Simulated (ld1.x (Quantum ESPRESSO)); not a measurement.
LDA (PZ) PAW dataset for germanium (Ge), scalar-relativistic all-electron reference.

* Element: germanium (Ge)
* Generator: ld1.x (Quantum ESPRESSO) 7.5
* Type: PAW
* Functional: LDA (PZ)
* Relativity: scalar-relativistic
* Frozen core: [Ne] 3s2
* Valence charge: 20
* Reference configuration: 3p6 3d10 4s2 4p2
* Partial waves: 4s (bound): rcut 1.50, rcutus 1.75 bohr; 4s channel at 2.95 Ry: rcut 1.50, rcutus 1.75 bohr; 3p (bound): rcut 0.90, rcutus 0.95 bohr; 4p (bound): rcut 0.90, rcutus 0.95 bohr; 3d (bound): rcut 0.50, rcutus 0.60 bohr; 3d channel at -1.6 Ry: rcut 0.50, rcutus 0.60 bohr
* Local potential: all-electron potential smoothed inside 0.50 bohr (lloc = -1)
* Core correction: Bessel-smoothed model core inside 0.55 bohr
* Augmentation charge: PSQ, inside the norm-conserving radii

All-electron outer shells of the reference configuration (LDA (PZ), scalar-relativistic, ld1.x):

| shell | level (eV) | outermost node (bohr) | outermost maximum (bohr) |
| --- | --- | --- | --- |
| 2p | -1198.06 | – | 0.14 |
| 3s | -167.73 | 0.26 | 0.54 |
| 3p | -115.38 | 0.23 | 0.54 |
| 3d | -29.55 | – | 0.50 |
| 4s | -11.95 | 0.77 | 1.73 |
| 4p | -4.05 | 0.82 | 2.19 |

**Question.** Is the overlap operator S = 1 + Σ q|β⟩⟨β| positive definite (Bessel basis up to 400 Ry)?

**Answer.** No: its lowest eigenvalue is -0.201, in the p channel, so the generalised eigenproblem breaks down once the basis is large enough.

**Question.** Tests: 3p6 3d10 4s2 4p1; 3p6 3d10 4s2 4p0; 3p6 3d10 4s1 4p0; 3p6 3d9 4s2 4p3; 3p6 3d10 4s0 4p0; 3p6 3d9 4s2 4p2; 3p6 3d10 4s0 4p4. Which has the largest error in its energy relative to the reference configuration, and how large is it?

**Answer.** 3p6 3d9 4s2 4p3, with -16 meV (all-electron minus pseudo) on +29.72 eV.

The ghost test of this file was not conclusive. Its overlap operator is not positive definite in a basis up to 400 Ry (lowest eigenvalue s -0.10, p -0.20), so the file is unfit for use: the generalised eigenproblem breaks down once the basis is large enough, and its test numbers describe a broken file.

The calculation behind this took 2.8 s of wall time on one thread (processor not recorded).
